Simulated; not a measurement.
Reactions of `C[CH2][AlH][OH]`.

Isolated molecules relaxed with PBE0-D4/def2-TZVP; ΔE leaves out vibrations. CCSD(T)/CBS is the MP2 limit (def2-TZVPP, def2-QZVPP) plus CCSD(T) − MP2 in def2-TZVPP, frozen cores. This one scheme is used for every species. Functionals use def2-TZVPP. Elements past krypton have def2 core potentials. For Ge, In, Mg, Se outer-core shells are correlated without core-valence functions, which leaves a few kJ/mol of doubt a bond. Scalar relativity is left out up to krypton. One conformer a species, not always the lowest.

```csv
reaction,CCSD(T)/CBS(def2) (eV)
`C[CH2][AlH][OH]` + `C[CH](C)[InH][CH](C)C` → `C[CH](C)[AlH][OH]` + `C[CH2][InH][CH](C)C`,0.05
`C[CH2][AlH][OH]` + `O=CCS` → `C[CH2][AlH2]` + `O=C(O)CS`,1.27
`C[CH2][AlH][OH]` + `CSB(N)F` → `C[CH2][Al]([CH3])[OH]` + `NB(F)S`,-0.58
`C[CH2][AlH][OH]` + `[F][Mg][O][SiH3]` → `C[CH2][Al]([OH])[F]` + `[MgH][O][SiH3]`,-0.22
`C[CH2][AlH][OH]` + `CCC` → `C[CH](C)[AlH][OH]` + `CC`,?
`C[CH2][AlH][OH]` + `C[O][GeH]([SH])[Cl]` → `C[CH2][Al]([OH])[SH]` + `C[O][GeH2][Cl]`,-0.59
`C[CH2][AlH][OH]` + `O[SiH2][SeH]` → `C[CH2][Al]([OH])[OH]` + `[SiH3][SeH]`,?
`C[CH2][AlH][OH]` + `C=CF` → `[OH][AlH]/[CH]=C/F` + `CC`,-0.41
```

Q: Fill in the missing values. (Best estimate.)

A: The calculation gave: `C[CH2][AlH][OH]` + `CCC` → `C[CH](C)[AlH][OH]` + `CC`: +0.09 eV; `C[CH2][AlH][OH]` + `O[SiH2][SeH]` → `C[CH2][Al]([OH])[OH]` + `[SiH3][SeH]`: -0.50 eV.

Largest T1 diagnostic: 0.014, for `O=CCS`.

Wall-clock times of runs on species here (6 to 22 atoms): PBE0-D4/def2-TZVPP single point (23 runs), 0.65 to 7.5 s each on 2 to 4 threads, plus one NVIDIA H100 GPU for 3 of the runs; CCSD(T)/def2-QZVPP single point (2 runs), 14 s to 4.8 min each on 2 threads, plus one NVIDIA H100 GPU for one of the runs. They ran on various AMD EPYC, Arm Neoverse and Intel Xeon processors (where recorded). Some hosts and some GPUs were shared, and the program was a development build.
